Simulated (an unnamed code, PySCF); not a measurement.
Pulling on the In1–H2 bond in H2IIn (SMILES [InH2][I]) (multiplicity 1 held, fragments rigid). Energies count from the point at 1.714 Å.
Geometry at that point (charge 0, multiplicity 1):
```xyz
4

In    -0.726    -1.136     0.200
H     -0.070    -2.174     1.394
H     -2.119    -1.247    -0.793
I      0.713     1.114    -0.196
```

Restricted levels (R-, RO-) in cc, def2 and unpolarised 6-31G sets keep to the state of the molecule at rest. U- levels take the lowest unrestricted solution at each point, which mixes spins at long bonds. Active spaces are followed from a long bond inwards. Levels need not reach the same state.

Cores are frozen in the correlated methods. Filled d and f shells under p-block atoms count as core. Rows in LANL2DZ carry no dispersion term and start afresh at each structure. LANL2DZ brings its own core potentials from Na on.

Programs: unnamed code (Gaussian basis) for Hartree–Fock, density functionals and correlated methods; PySCF for LANL2DZ rows. Each number belongs to the level named beside it. In def2 rows elements past Kr take small-core potentials, without spin–orbit coupling.

| level | energy at R = 5.485 Å (kcal/mol) |
|---|---|
| U-HF/LANL2DZ | 52.20 |
| R-PBE/def2-TZVPP | 92.68 |
| R-r2SCAN/def2-TZVPP | 101.84 |
| R-SCS-MP2/def2-TZVPP | 90.15 |
| R-CCSD/def2-TZVPP | 79.93 |
| U-CCSD/def2-TZVPP | 70.67 |
| SC-NEVPT2 on CASSCF(2,2)/def2-TZVPP | [?] |
| FIC-NEVPT4(SD) on CASSCF(2,2)/def2-TZVPP | 71.05 |
| FIC-MRCISD+Q on CASSCF(2,2)/def2-TZVPP | 71.65 |

At this distance R-CCSD ends too high, above U-CCSD, FIC-NEVPT4(SD) and FIC-MRCISD+Q: this is a failure of coupled cluster on a closed-shell reference as the bond breaks, not the bond's true energy.

Task: Some entries are withheld; supply them.

Result: 
- SC-NEVPT2 on CASSCF(2,2)/def2-TZVPP, energy at R = 5.485 Å (kcal/mol): 68.36

Doubts at one or more of the structures used: a spin-contaminated determinant (U-HF/LANL2DZ, U-CCSD/def2-TZVPP); a restricted determinant that unrestricted orbitals would lower (R-PBE/def2-TZVPP, R-r2SCAN/def2-TZVPP, R-SCS-MP2/def2-TZVPP, R-CCSD/def2-TZVPP); other coupled-cluster roots lie near (R-CCSD/def2-TZVPP); T1 above 0.05 (R-CCSD/def2-TZVPP).

The unnamed code is an electronic-structure program.
